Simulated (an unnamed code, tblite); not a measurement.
Removing and adding an electron: cis-MoO2(S2COMe)2 (C₄H₆MoO₄S₄). Charge 0, multiplicity 1. Geometry: PBE-D4/def2-SVP. The unnamed code, gas phase; energy differences of separate SCF runs; the oxidised species was run as a doublet alone; the reduced species was run as a doublet alone.

```xyz
19

Mo    0.842    1.930   -0.189
O     2.368    2.645    0.048
O    -0.308    3.180   -0.336
S     1.800   -0.515    0.545
C     0.943   -0.189    1.960
O     0.985   -1.055    2.963
C     0.277   -0.766    4.178
S     0.004    1.274    2.059
H     0.500   -1.603    4.862
H     0.628    0.192    4.614
H    -0.815   -0.705    3.989
S     1.360    1.143   -2.469
C    -0.111    0.216   -2.486
O    -0.354   -0.416   -3.626
C    -1.540   -1.221   -3.725
S    -1.086    0.159   -1.112
H    -1.529   -1.644   -4.744
H    -1.523   -2.028   -2.964
H    -2.442   -0.596   -3.568
```

In the def2 sets Mo takes a core potential; there is no spin–orbit coupling. The xTB rows come from tblite. Single mean-field runs in def2-TZVP are fitted with def2-universal-jkfit. HOMO above LUMO, or a gap near zero within one spin, warns that the state may not be the lowest or that an electron is smeared out.

```json
{"level": "GFN1-xTB", "−HOMO (eV)": "11.54", "vertical IE (eV)": "14.08", "−LUMO (eV)": "8.89", "vertical EA (eV)": "6.46", "HOMO–LUMO gap (eV)": "2.65", "IE − EA (eV)": "7.62", "remarks": "–"}
{"level": "B97M-V/def2-TZVP", "−HOMO (eV)": "6.51", "vertical IE (eV)": "8.67", "−LUMO (eV)": "3.56", "vertical EA (eV)": "1.35", "HOMO–LUMO gap (eV)": "2.95", "IE − EA (eV)": "7.32", "remarks": "HOMO above zero (-1 doublet), restricted SCF unstable in HF (singlet)"}
{"level": "PBE0-D4/def2-TZVP", "−HOMO (eV)": "7.28", "vertical IE (eV)": "8.79", "−LUMO (eV)": "2.88", "vertical EA (eV)": "1.53", "HOMO–LUMO gap (eV)": "4.40", "IE − EA (eV)": "7.26", "remarks": "restricted SCF unstable in HF (singlet)"}
```

(1) Estimate the rows for GFN2-xTB, PBE-D4/def2-TZVP.

## Answers

(1) 
```json
{"level": "GFN2-xTB", "−HOMO (eV)": "11.32", "vertical IE (eV)": "13.56", "−LUMO (eV)": "9.13", "vertical EA (eV)": "6.94", "HOMO–LUMO gap (eV)": "2.19", "IE − EA (eV)": "6.61", "remarks": "–"}
{"level": "PBE-D4/def2-TZVP", "−HOMO (eV)": "6.17", "vertical IE (eV)": "8.40", "−LUMO (eV)": "3.56", "vertical EA (eV)": "1.27", "HOMO–LUMO gap (eV)": "2.61", "IE − EA (eV)": "7.13", "remarks": "HOMO above zero (-1 doublet), gap within one spin near zero (+1 doublet), gap within one spin near zero (-1 doublet)"}
```

Relaxing the oxidised species (PBE-D4/def2-SVP) changes its energy by -0.40 eV at PBE-D4/def2-TZVP, so the adiabatic ionisation energy to this nearest minimum is 8.00 eV. At PBE0-D4/def2-TZVP it is 8.23 eV.     A HOMO above zero means that the electron is unbound at that level or that self-interaction error raises the level; the energy of removing that electron tells which. Raw xTB energy differences between charge states are shifted by several eV; the methods need an empirical correction for them. Sets without diffuse functions give affinities that are too small.

Wall time of the runs with 19 atoms in the input: PBE-D4/def2-TZVP single point in the unnamed code (4 runs), 4.9 to 9.5 s each on one NVIDIA H100 GPU, with 2 threads; PBE0-D4/def2-TZVP single point in the unnamed code (3 runs), 4.6 to 13 s each on one NVIDIA H100 GPU, with 2 threads; B97M-V/def2-TZVP single point in the unnamed code (3 runs), 7 to 26 s each on one NVIDIA H100 GPU, with 2 threads. They ran on 2 threads of AMD EPYC 7R13, plus one NVIDIA H100 GPU. Each time covers all that its run computed. The hosts and some GPUs were shared, and the unnamed code was a development build.
